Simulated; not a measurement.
`C[Si]1([SiH3])[BH][AlH]1` + `N=[C]1[CH2][GeH2]1` → `[SiH3]/N=[C]1/[CH2][GeH2]1` + `C[SiH]1[BH][AlH]1`  (cleavage of the Si–Si bond)

Gas-phase electronic energies from the program, PBE0-D4/def2-TZVP geometries. CBS: MP2 limit from def2 TZ/QZ plus the TZ coupled-cluster correction, frozen cores. Functionals use def2-TZVPP. For Ge outer-core shells are correlated without core-valence functions, which leaves a few kJ/mol of doubt a bond. Scalar relativity is left out up to krypton. Each species was taken in one conformer, which may not be the lowest. Close contacts that the SMILES don't draw, and that count in the energies: H···Al 1.90 Å in `C[Si]1([SiH3])[BH][AlH]1`.

CCSD(T)/CBS gives +1.6 kJ/mol.

**Question.** Another level gave +4.6 kJ/mol. Which?
A. PBE0-D4/def2-TZVPP
B. B2PLYP/def2-TZVPP
C. CCSD/def2-TZVPP
D. ωB97X-V/def2-TZVPP

**Answer.** D. ωB97X-V 4.6, PBE0-D4 15.9, B2PLYP -8.8, CCSD/def2-TZVPP 0.4 kJ/mol.

Largest T1 diagnostic among the species: 0.016.

In def2-TZVPP, CCSD(T) changes the Hartree–Fock value by +19.1 kJ/mol (the triples alone add +1.6 kJ/mol) and MP2 changes it by +10.6 kJ/mol.

CCSD(T)/CBS has its own doubt, a few kJ/mol and more with outer-core shells, so smaller differences from it don't rank the levels.

Wall-clock times of runs on species here (9 to 13 atoms): PBE0-D4/def2-TZVPP single point (4 runs), 2.7 to 5.5 s each; PBE0-D4/def2-TZVP vibrational analysis (3 runs), 2.4 to 3 min each. They ran on 2 to 4 threads of various AMD EPYC, Arm Neoverse and Intel Xeon processors (where recorded). Some hosts were shared, so the times are rough. The program was a development build.
